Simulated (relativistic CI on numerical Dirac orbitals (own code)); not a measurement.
## Calculated levels, Lv CIII

Calculated at this level of theory: Dirac-Coulomb-Breit CI, KLI orbitals optimised for each configuration, model QED (radiative potential, 1s self-energy scaled to tabulated hydrogen-like ionisation energies up to Z = 110 and extrapolated), unscaled Slater integrals (own radial code, finite nucleus).

CI space (outside the closed core [Ne]): 3s²3p², 3s²3p3d, 3s3p³, 3s²3d², 3p⁴, 3s3p²3d, 3p²3d², 3s3p3d², 3p³3d, 3s²3d4s, 3s²3p4s, 3s²3d4p, 3s²3p4p, 3s3p3d4s, 3s²3p4d, 3s²3p4f, 3p³4s, 3s3p3d4p, 3s3p²4s, 3p³4p, 3s²4s², 3p²3d4s, 3s3p²4p, 3s²3p5s, 3s²4s4p, 3p²3d4p, 3s3p²4d, 3s²3p5p, 3s3p²4f, 3s²3p5d, 3s²4p², 3s²3p5f, 3s²3p5g, 3s3p4s², 3s²3p6s, 3s3p4s4p. Levels of other configurations are missing.

The lowest level is 3s²3p² ³P0, with 67 % of that term; Hund's rules for 3s²3p² give ³P with J = 0, in agreement.

| No. | Configuration | Term | J | E (10³ cm⁻¹) | % | Next component (%) | Landé g |
| --- | --- | --- | --- | --- | --- | --- | --- |
| 1 | 3s²3p² | ³P | 0 | 0.0 | 67 | 33 ¹S |  |
| 2 | 3s²3p² | ³P | 1 | 29632.2 | 100 |  | 1.468 |
| 3 | 3s²3p² | ¹D | 2 | 29733.9 | 66 | 34 ³P | 1.125 |
| 4 | 3s3p³ | ³P° | 2 | 32313.4 | 49 | 23 ⁵S° | 1.451 |
| 5 | 3s3p³ | ¹P° | 1 | 32633.6 | 24 | 22 ³D° | 1.041 |
| 6 | 3s²3p3d | ³F° | 2 | 32744.0 | 74 | 19 ¹D° | 0.735 |
| 7 | 3s²3p3d | ³D° | 1 | 33547.5 | 38 | 24 ¹P° | 0.885 |
| 8 | 3s3p²3d | ³D | 1 | 35515.2 | 49 | 32 ⁵F | 0.459 |
| 9 | 3s3p²3d | ³D | 2 | 35635.3 | 30 | 17 ³F | 1.066 |
| 10 | 3s²3p3d | ³P° | 2 | 38201.2 | 48 | 35 ³D° | 1.259 |
| 11 | 3s²3p3d | ³F° | 3 | 38245.6 | 46 | 32 ¹F° | 1.073 |
| 12 | 3s3p²3d | ³D | 3 | 40897.1 | 40 | 16 ⁵D | 1.299 |
| 13 | 3s3p²3d | ³D | 2 | 41132.4 | 27 | 24 ³F | 1.028 |
| 14 | 3s²3p² | ³P | 2 | 59542.8 | 66 | 33 ¹D | 1.294 |
| 15 | 3s²3p² | ¹S | 0 | 59837.5 | 66 | 33 ³P |  |
| 16 | 3s3p³ | ³D° | 2 | 61772.8 | 50 | 44 ⁵S° | 1.491 |
| 17 | 3s3p³ | ³D° | 3 | 62056.3 | 96 | 2 3s²3p3d ³F° | 1.281 |
| 18 | 3s3p³ | ³P° | 0 | 62173.8 | 81 | 19 3s²3p3d ³P° |  |
| 19 | 3s3p³ | ¹D° | 2 | 62364.7 | 50 | 17 3s²3p3d ³D° | 1.093 |
| 20 | 3s3p³ | ³P° | 1 | 62411.3 | 24 | 20 ³S° | 1.224 |
| 21 | 3s3p³ | ³P° | 1 | 62617.0 | 35 | 26 ³S° | 1.291 |
| 22 | 3s²3p3d | ³F° | 3 | 62983.0 | 50 | 38 ¹F° | 1.041 |
| 23 | 3s²3p3d | ³P° | 1 | 63154.6 | 39 | 29 ³D° | 1.102 |
| 24 | 3s²3p3d | ³D° | 2 | 63160.4 | 33 | 27 3s3p³ ¹D° | 1.028 |
| 25 | 3s²3p3d | ³P° | 0 | 63160.9 | 80 | 19 3s3p³ ³P° |  |
| 26 | 3s3p²3d | ⁵F | 2 | 64723.3 | 35 | 22 ³F | 1.065 |
| 27 | 3s3p²3d | ⁵D | 0 | 64798.4 | 77 | 17 ³P |  |
| 28 | 3s3p²3d | ⁵D | 1 | 64826.1 | 47 | 24 ⁵F | 1.056 |
| 29 | 3s3p²3d | ⁵F | 3 | 64907.9 | 38 | 36 ³F | 1.078 |
| 30 | 3p⁴ | ³P | 2 | 65151.0 | 35 | 18 ¹D | 1.235 |

Energies count from the lowest computed level; ° marks odd parity.

The mean weight of the leading LS term, summed over parents, in these 30 levels is 52 %, and that of the leading jj configuration (from the same eigenvectors) 90 %, so jj coupling describes them better and the LS labels are nominal.

At this charge energies of transitions that change n are usually good to better than 1 %, and those within a shell (Δn = 0) to a few per cent.

LS names give the leading component of a level, which can be under half, so a name can repeat, a term be missing and a line seem to break the LS rules.

Timing: the calculation behind this took 4.1 s (wall time) on one thread (processor not recorded).
